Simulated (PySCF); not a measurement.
Isomers of C4H8OSi, mass 100.034 u with the commonest isotopes. Method: PBE0-D3(BJ)/def2-SVP geometry optimisation, gas phase (PySCF 2.14.0). One conformer each, none proved a minimum here; rigid rotors.

Question: Order these by rotational constant A, largest first.
A. `[C@@H]1(CCC1=O)[SiH3]`
B. `[CH2:1]=[C:2]1[CH2:3][C@@H:4]1[O:5][SiH3:6]` with C3–C4–O5–Si6 81°
C. `[SiH3:1][O:2][CH:3]=[C:4]1[CH2:5][CH2:6]1` with Si1–O2–C3–C4 179°
D. `[CH2:1]=[CH:2][C:3](=[CH2:4])[O:5][SiH3:6]` with C1–C2–C3–C4 180°, C2–C3–O5–Si6 179°

Answer: C (13383 MHz), B (8686 MHz), D (5426 MHz), A (4254 MHz).

Question: Order these by out-of-plane moment Σ m c² = (Ia + Ib − Ic)/2, smallest first.
A. `[CH2:1]=[C:2]1[CH2:3][C@@H:4]1[O:5][SiH3:6]` with C3–C4–O5–Si6 81°
B. `O=C1CC[C@@H]1[SiH3]`
C. `[CH2:1]=[CH:2][C:3](=[CH2:4])[O:5][SiH3:6]` with C1–C2–C3–C4 180°, C2–C3–O5–Si6 179°
D. `[CH3:1][C:2](=[O:3])[SiH:4]1[CH2:5][CH2:6]1` with C1–C2–Si4–C5 -27°
E. `[SiH3:1][O:2][CH:3]=[C:4]1[CH2:5][CH2:6]1` with Si1–O2–C3–C4 179°

Answer: C (2.99 u·Å²), E (6.39 u·Å²), A (12.45 u·Å²), B (20.02 u·Å²), D (21.99 u·Å²).

Question: Order these by radius of gyration √(Σ m r²/M), smallest first.
A. `[SiH3:1][O:2][CH:3]=[C:4]1[CH2:5][CH2:6]1` with Si1–O2–C3–C4 179°
B. `[CH3:1][C:2](=[O:3])[SiH:4]1[CH2:5][CH2:6]1` with C1–C2–Si4–C5 -27°
C. `[CH2:1]=[C:2]1[CH2:3][C@@H:4]1[O:5][SiH3:6]` with C3–C4–O5–Si6 81°
D. `C1C[C@@H](C1=O)[SiH3]`
E. `[CH2:1]=[CH:2][C:3](=[CH2:4])[O:5][SiH3:6]` with C1–C2–C3–C4 180°, C2–C3–O5–Si6 179°

Answer: D (1.776 Å), B (1.837 Å), E (1.912 Å), C (1.984 Å), A (2.183 Å).

```json
{"SMILES": "O=C1CC[C@@H]1[SiH3]", "point group": "C1", "Ia (u·Å²)": "118.81", "Ib (u·Å²)": "216.77", "Ic (u·Å²)": "295.54", "κ": "-0.51", "μa (D)": "0.54", "μb (D)": "2.64", "μc (D)": "0.23"}
{"SMILES": "[SiH3]OC=C1CC1", "point group": "–", "Ia (u·Å²)": "37.76", "Ib (u·Å²)": "445.16", "Ic (u·Å²)": "470.15", "κ": "-0.99", "μa (D)": "0.24", "μb (D)": "0.72", "μc (D)": "0.02"}
{"SMILES": "C=C1C[C@@H]1O[SiH3]", "point group": "C1", "Ia (u·Å²)": "58.18", "Ib (u·Å²)": "348.20", "Ic (u·Å²)": "381.48", "κ": "-0.97", "μa (D)": "0.04", "μb (D)": "0.95", "μc (D)": "0.40"}
{"SMILES": "C=CC(=C)O[SiH3]", "point group": "Cs", "Ia (u·Å²)": "93.14", "Ib (u·Å²)": "275.44", "Ic (u·Å²)": "362.60", "κ": "-0.78", "μa (D)": "0.40", "μb (D)": "0.27", "μc (D)": "0.02"}
{"SMILES": "CC(=O)[SiH]1CC1", "point group": "near Cs", "Ia (u·Å²)": "93.18", "Ib (u·Å²)": "266.54", "Ic (u·Å²)": "315.74", "κ": "-0.85", "μa (D)": "1.80", "μb (D)": "1.87", "μc (D)": "0.01"}
```

Time and hardware: 5 timed runs behind this (PBE0-D3(BJ)/def2-SVP geometry optimisation; inputs of 14 atoms) took 43 s to 2 min of wall time each (median 68 s), on one thread of various Arm Neoverse processors. The hosts were shared, so the times are rough.
